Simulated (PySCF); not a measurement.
A mixed set of molecules. Computed, not measured: TDDFT CAM-B3LYP/def2-SVPD, vertical, gas phase, core orbitals frozen in the response (PySCF). Geometries: PBE0-D3(BJ)/def2-SVP; one conformer of each isolated species. Triplets are in the Tamm–Dancoff approximation. Atoms past krypton carry core potentials; spin–orbit coupling is left out.

Question: Rank by computed LUMO energy, lowest first.
A. `c1cc(S)oc1`
B. `[O+]#[C-]->[Mo](<-[PH3])(<-[C-]#[O+])(<-[C-]#[O+])(<-[C-]#[O+])<-[C-]#[O+]`
C. `C1C(CCCC1)OC(=O)C`
D. `C[CH2][Al]([Cl])[CH2]C`
E. `CN(C)P(C)C`

Answer: B (-0.79 eV), D (0.22 eV), A (0.97 eV), C (1.29 eV), E (1.42 eV).

```csv
SMILES,LUMO (eV),gap (eV),first f ≥ 0.01 (nm),α (au),HOMO (eV),S1 mainly
[O+]#[C-]->[Mo](<-[PH3])(<-[C-]#[O+])(<-[C-]#[O+])(<-[C-]#[O+])<-[C-]#[O+],-0.79,7.02,296,152.6,-7.81,H-2→L (80%)
C[CH2][Al]([Cl])[CH2]C,0.22,8.96,200,88.1,-8.74,H→L+1 (55%)
Sc1ccco1,0.97,8.30,221,69.6,-7.32,H→L (66%)
CC(=O)OC1CCCCC1,1.29,10.66,160,99.2,-9.38,H→L+1 (68%)
CN(C)P(C)C,1.42,8.32,220,87.2,-6.91,H→L+2 (62%)
```

H and L stand for HOMO and LUMO.

- `[O+]#[C-]->[Mo](<-[PH3])(<-[C-]#[O+])(<-[C-]#[O+])(<-[C-]#[O+])<-[C-]#[O+]`: for S1 the Löwdin share of molybdenum is 52% in HOMO-2 and at most 10% in LUMO.
- `C[CH2][Al]([Cl])[CH2]C`: Löwdin shares by element: HOMO carbon 52% or more, aluminium 16% (atoms not listed hold the other 31%); LUMO aluminium 53%, carbon 15% or more, chlorine 11% (atoms not listed hold the other 22%).
- `Sc1ccco1`: Löwdin shares by element: HOMO carbon 51% or more, sulfur 30% (atoms not listed hold the other 19%); LUMO sulfur 52%, hydrogen 19% or more, oxygen 8%, carbon 6% or more (atoms not listed hold the other 15%).
- `CC(=O)OC1CCCCC1`: Löwdin shares by element: HOMO oxygen 68%, carbon 15% or more (atoms not listed hold the other 17%); LUMO carbon 31% or more (atoms not listed hold the other 69%).
- `CN(C)P(C)C`: Löwdin shares by element: HOMO nitrogen 36%, phosphorus 35%, carbon 12% or more (atoms not listed hold the other 17%); LUMO carbon 43% (atoms not listed hold the other 57%).

Cost: 5 timed runs behind this (TDDFT CAM-B3LYP/def2-SVPD; inputs of 10 to 24 atoms) needed 26 s to 20 min of wall time each (median 75 s), on one thread of various AMD EPYC and Arm Neoverse processors (where recorded). Some hosts were shared, so the times are rough.
